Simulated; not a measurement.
# Ligand exchange: GaH2Cl + GeH2(CH3)(SH) → GaH2(SH) + GeH2(CH3)Cl

Species: GaH2Cl `[Cl][GaH2]`, singlet; GeH2(CH3)(SH), singlet; GaH2(SH), singlet; GeH2(CH3)Cl, singlet. The partners trade Cl for SH: Ga–Cl and Ge–SH bonds give way to Ga–SH and Ge–Cl.

Shapes, held fixed at every level: PBE0-D4/def2-TZVP. Flexible molecules stand in one conformer, not always the lowest. Programs: an electronic-structure code. The zero-point and thermal change to 298 K, harmonic and unscaled (PBE0-D4/def2-TZVP), is +0.5 kJ/mol.

| level | kind | ΔH(298 K) (kJ/mol) | less CCSD(T)/def2-TZVPP | core time (sum over the molecules) |
| --- | --- | --- | --- | --- |
| r2SCAN0-D4/def2-TZVPP | global hybrid | -4.7 | -0.2 | 34 s |
| wB97M-V/def2-TZVPP | range-separated hybrid | -4.7 | -0.2 | 67 s |
| wB97X-V/def2-TZVPP | range-separated hybrid | -4.2 | +0.3 | 46 s |
| CCSD(T)/def2-SVP | coupled cluster or CI | -2.8 | +1.7 | 18 s |
| CCSD/def2-SVP | coupled cluster or CI | -2.2 | +2.3 | – |
| CCSD/def2-TZVPP | coupled cluster or CI | -3.9 | +0.6 | – |
| CCSD(T)/def2-TZVPP | coupled cluster or CI | -4.5 | 0.0 | 3.3 min |

The highest level, CCSD(T)/def2-TZVPP, gives ΔH(298 K) = -4.5 kJ/mol; the levels span -4.7 to -2.2. The column of differences is taken from that level and isn't an error. No measured value is set beside it here. Relativity is left out for Ga, Ge. Outer-core shells of Ga, Ge are correlated in most correlated rows, in sets that cover them unevenly. Core time is wall time times threads, on shared x86 and Arm servers, and rough.

Cost: 24 timed runs behind this (inputs of 4 to 9 atoms) took 0.35 s to 1.7 min of wall time each (median 5.8 s), on 2 to 4 threads of AMD EPYC 7R13 or Arm Neoverse V2 (where recorded), plus one NVIDIA H100 GPU for one of the runs. Some hosts and some GPUs were shared, and the program was a development build.
